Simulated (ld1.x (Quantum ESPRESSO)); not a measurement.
## PBE RRKJ dataset for Co, scalar-relativistic all-electron reference.

```json
{"Element": "Co", "Generator": "ld1.x (Quantum ESPRESSO) 7.5", "Type": "norm-conserving RRKJ (Kleinman–Bylander form)", "Functional": "PBE", "Relativity": "scalar-relativistic", "Frozen core": "[Ar]", "Valence charge": "9", "Reference configuration": "3d7 4s2 4p0", "Partial waves": "4s (bound): rc 1.65 bohr; 4p (bound, empty): rc 3.45 bohr; 4f channel at 0.15 Ry: rc 2.85 bohr; 3d (bound): rc 1.50 bohr", "Local potential": "the d channel", "Core correction": "a·sin(br)/r model core inside 1.40 bohr", "rho0": "0.02"}
```

All-electron outer shells of the reference configuration (PBE, scalar-relativistic, ld1.x):

```csv
shell,level (eV),outermost node (bohr),outermost maximum (bohr)
3s,-102.40,0.31,0.66
3p,-65.64,0.28,0.68
3d,-8.20,–,0.66
4s,-5.47,0.96,2.32
4p,-1.28,1.05,3.25
```

**Question.** Is a potential produced?

**Answer.** No. ld1.x (Quantum ESPRESSO) 7.5 stopped with "compute_chi: n is too large": the Bessel-function wave could not be built (negative determinant in compute_phi), and the routine for χ then failed on it.

Cost: the calculation behind this lasted 0.14 s of wall time on one thread (processor not recorded).
